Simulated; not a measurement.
C2H6ClFSi can be A, `C[SiH2]C(F)Cl`, or B, `C[SiH](Cl)CF`.

Gas-phase electronic energies from the program, PBE0-D4/def2-TZVP geometries. CCSD(T)/CBS adds triple-zeta CCSD(T) − MP2 to the extrapolated MP2 energy (def2 sets, frozen cores). Functionals use def2-TZVPP. B3LYP here is the variant with VWN-RPA as its local correlation; programs differ in this. One conformer a species, not always the lowest.

A:

```xyz
11

C     0.718    0.869    1.101
Si    0.672   -0.292   -0.352
C    -1.142   -0.712   -0.780
F    -1.763   -1.309    0.289
Cl   -2.018    0.787   -1.193
H     0.209    1.804    0.862
H     1.749    1.097    1.378
H     0.223    0.417    1.963
H     1.345   -1.584   -0.048
H     1.269    0.294   -1.579
H    -1.262   -1.370   -1.643
```

B:

```xyz
11

C     0.431   -1.530   -0.014
Si   -0.675   -0.062    0.227
Cl   -1.147    0.163    2.224
C     0.185    1.544   -0.273
F     0.578    1.453   -1.607
H    -0.082   -2.455    0.257
H     1.333   -1.442    0.596
H     0.728   -1.594   -1.064
H    -1.949   -0.207   -0.519
H    -0.477    2.409   -0.165
H     1.076    1.723    0.338
```

(1) Which is lower in electronic energy at CCSD(T)/CBS, and by how much? (An estimate is asked.)

(2) Give E(B) − E(A) in kJ/mol with B3LYP, CCSD/def2-TZVPP, PBE-D4, MP2/def2-TZVPP, CCSD(T)/def2-TZVPP, PBE0-D4, r2SCAN-D4. (Estimate.)

Largest T1 diagnostic: 0.011.

## Answers

(1) Computed: B, by 158.2 kJ/mol.

(2) Computed: B3LYP -155.6, CCSD/def2-TZVPP -159.0, PBE-D4 -147.2, MP2/def2-TZVPP -161.1, CCSD(T)/def2-TZVPP -155.7, PBE0-D4 -155.2, r2SCAN-D4 -155.6. None reverses the order clearly.

From PBE to PBE0 (25 % exact exchange), in def2-TZVPP and without D4, E(B) − E(A) moves by −7.9 kJ/mol. In def2-TZVPP, CCSD(T) changes the Hartree–Fock value by +13.4 kJ/mol (the triples alone add +3.3 kJ/mol) and MP2 changes it by +8.0 kJ/mol.

Wall-clock times of runs on species here (11 atoms): PBE-D4/def2-TZVPP single point (2 runs), 2.1 to 2.6 s each; PBE0-D4/def2-TZVPP single point (2 runs), 2.6 to 3.3 s each; r2SCAN-D4/def2-TZVPP single point (2 runs), 4.4 s each; PBE0-D4/def2-TZVP relaxation (2 runs), 21 to 28 s each; CCSD(T)/def2-TZVPP single point (2 runs), 62 s to 2.3 min each. They ran on 4 threads of Arm Neoverse V2 or Intel Xeon 6975P-C. The hosts were shared with other jobs. The program was a development build.
